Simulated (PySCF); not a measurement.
In2(mu-Cl)2(Cl)4 (Cl6In2), SMILES [Cl][In]([Cl])[Cl].[Cl][In]([Cl])[Cl] (of the two monomers; the molecule is their bridged dimer), neutral, multiplicity 1. Atoms are numbered in the order given.

```xyz
8

In     1.8362     0.0000    -0.0003
In    -1.8362     0.0000    -0.0003
Cl     0.0000     1.7708    -0.0053
Cl     2.8943     0.0000    -2.0807
Cl     2.8812     0.0000     2.0868
Cl     0.0000    -1.7708    -0.0053
Cl    -2.8943     0.0000    -2.0807
Cl    -2.8812     0.0000     2.0868
```
Charge 0, spin multiplicity 1.

Coordinates come from a B3LYP-D3(BJ)/def2-SVP optimisation. The isomer is the one that the SMILES or the coordinates give; other isomers of the formula were not compared. The def2 effective core potentials stand for the cores of In; spin–orbit coupling is left out.

The numbers are results of TDA-ωB97X/def2-SVPD in PySCF, not measurements.

Vertical excitations. Gas-phase values at a fixed geometry. State labels are in the subgroup C2v.

Computed lowest excited states:
| state | symmetry | energy (eV) | λ (nm) | f | main pairs |
|---|---|---|---|---|---|
| S1 | A1 | 5.47 | 227 | 0.019 | HOMO→LUMO 56 %, HOMO−1→LUMO+1 38 % |
| S2 | B1 | 5.47 | 226 | 0.000 | HOMO−1→LUMO 54 %, HOMO→LUMO+1 40 % |
| S3 | B2 | 5.49 | 226 | 0.000 | HOMO−2→LUMO 57 %, HOMO−3→LUMO+1 38 % |
| S4 | A2 | 5.50 | 225 | 0.000 | HOMO−3→LUMO 55 %, HOMO−2→LUMO+1 40 % |
| S5 | A2 | 5.62 | 220 | 0.000 | HOMO−5→LUMO 61 %, HOMO−7→LUMO+1 34 % |
| S6 | B1 | 5.64 | 220 | 0.161 | HOMO−4→LUMO 55 %, HOMO−6→LUMO+1 38 % |
| T1 | B1 | 5.04 | 246 | 0 | HOMO−1→LUMO 54 %, HOMO→LUMO+1 39 % |
| T2 | A1 | 5.05 | 246 | 0 | HOMO→LUMO 53 %, HOMO−1→LUMO+1 39 % |
Triplets are in the Tamm–Dancoff approximation.
